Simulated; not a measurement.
Species: Lr I. Configuration: [Rn] 5f14 7s2 7p1.

All-electron calculation, Dirac Kohn-Sham, PBE, spin-unpolarised, spherical densities, finite nucleus; open shells are shared between the two j in proportion to 2j + 1; Fermi nuclear charge, rms radius 5.95 fm (estimated from 0.836 A^(1/3) + 0.57 fm). Program: a radial shooting solver on a logarithmic mesh with Libxc functionals.

Energy parts (Ry):
part                        energy
total                  -75452.9321
kinetic                 99300.9969
electron-nucleus      -201209.2144
Hartree                 27643.9224
exchange-correlation    -1188.6370

Orbitals (lengths in bohr, moments of r in powers of bohr; r(90%) holds 90 % of the orbital's charge):
1s1/2: occ. 2; eigenvalue (Ry) -11263.93; <r^2> 0.0001871; r(90%) 0.0215; small-component weight 1.67e-01
2s1/2: occ. 2; eigenvalue (Ry) -2200.589; <r^2> 0.002700; r(90%) 0.0753; small-component weight 4.03e-02
2p1/2: occ. 2; eigenvalue (Ry) -2134.622; <r^2> 0.001800; r(90%) 0.0643; small-component weight 4.06e-02
2p3/2: occ. 4; eigenvalue (Ry) -1632.622; <r^2> 0.002952; r(90%) 0.0801; small-component weight 3.25e-02
3s1/2: occ. 2; eigenvalue (Ry) -574.7633; <r^2> 0.01760; r(90%) 0.183; small-component weight 1.40e-02
3p1/2: occ. 2; eigenvalue (Ry) -543.5669; <r^2> 0.01557; r(90%) 0.175; small-component weight 1.41e-02
3p3/2: occ. 4; eigenvalue (Ry) -424.5434; <r^2> 0.02157; r(90%) 0.204; small-component weight 1.16e-02
3d3/2: occ. 4; eigenvalue (Ry) -375.5581; <r^2> 0.01594; r(90%) 0.181; small-component weight 1.15e-02
3d5/2: occ. 6; eigenvalue (Ry) -353.2497; <r^2> 0.01750; r(90%) 0.189; small-component weight 1.10e-02
4s1/2: occ. 2; eigenvalue (Ry) -155.7117; <r^2> 0.07984; r(90%) 0.381; small-component weight 5.32e-03
4p1/2: occ. 2; eigenvalue (Ry) -140.9620; <r^2> 0.07835; r(90%) 0.380; small-component weight 5.23e-03
4p3/2: occ. 4; eigenvalue (Ry) -108.2265; <r^2> 0.1035; r(90%) 0.435; small-component weight 4.30e-03
4d3/2: occ. 4; eigenvalue (Ry) -85.03435; <r^2> 0.1000; r(90%) 0.435; small-component weight 4.08e-03
4d5/2: occ. 6; eigenvalue (Ry) -79.33026; <r^2> 0.1075; r(90%) 0.451; small-component weight 3.87e-03
4f5/2: occ. 6; eigenvalue (Ry) -48.77252; <r^2> 0.09570; r(90%) 0.440; small-component weight 3.53e-03
4f7/2: occ. 8; eigenvalue (Ry) -47.16035; <r^2> 0.09912; r(90%) 0.447; small-component weight 3.44e-03
5s1/2: occ. 2; eigenvalue (Ry) -36.51825; <r^2> 0.3217; r(90%) 0.755; small-component weight 1.89e-03
5p1/2: occ. 2; eigenvalue (Ry) -30.28866; <r^2> 0.3401; r(90%) 0.781; small-component weight 1.78e-03
5p3/2: occ. 4; eigenvalue (Ry) -21.59723; <r^2> 0.4500; r(90%) 0.899; small-component weight 1.42e-03
5d3/2: occ. 4; eigenvalue (Ry) -12.49727; <r^2> 0.5360; r(90%) 0.996; small-component weight 1.19e-03
5d5/2: occ. 6; eigenvalue (Ry) -11.22533; <r^2> 0.5804; r(90%) 1.04; small-component weight 1.11e-03
5f5/2: occ. 6; eigenvalue (Ry) -1.13621; <r^2> 1.158; r(90%) 1.55; small-component weight 6.38e-04
5f7/2: occ. 8; eigenvalue (Ry) -0.94119; <r^2> 1.252; r(90%) 1.61; small-component weight 6.03e-04
6s1/2: occ. 2; eigenvalue (Ry) -5.33740; <r^2> 1.547; r(90%) 1.67; small-component weight 4.62e-04
6p1/2: occ. 2; eigenvalue (Ry) -3.43544; <r^2> 1.907; r(90%) 1.88; small-component weight 3.74e-04
6p3/2: occ. 4; eigenvalue (Ry) -2.07895; <r^2> 2.838; r(90%) 2.31; small-component weight 2.49e-04
7s1/2: occ. 2; eigenvalue (Ry) -0.47739; <r^2> 12.66; r(90%) 4.91; small-component weight 5.17e-05
7p1/2: occ. 0.333333; eigenvalue (Ry) -0.20046; <r^2> 22.43; r(90%) 6.65; small-component weight 2.77e-05
7p3/2: occ. 0.666667; eigenvalue (Ry) -0.12158; <r^2> 35.35; r(90%) 8.38; small-component weight 1.76e-05

The highest occupied level is 7p3/2 at -1.654 eV. For comparison, the ionisation energy in NIST's Atomic Spectra Database is 4.96 eV (measured). In exact Kohn-Sham theory the highest level is minus the ionisation energy, but local and semilocal functionals leave it too shallow, through self-interaction and a potential that decays too fast; potentials with the right tail come closer. The electron density at the nucleus is 1.574e+07 e/bohr^3.

Beside tabulated values, note that spin-unpolarised runs miss the spin-polarisation part of the exchange energy of open shells.

Cost: the run behind this took 0.29 s on one thread (processor not recorded).
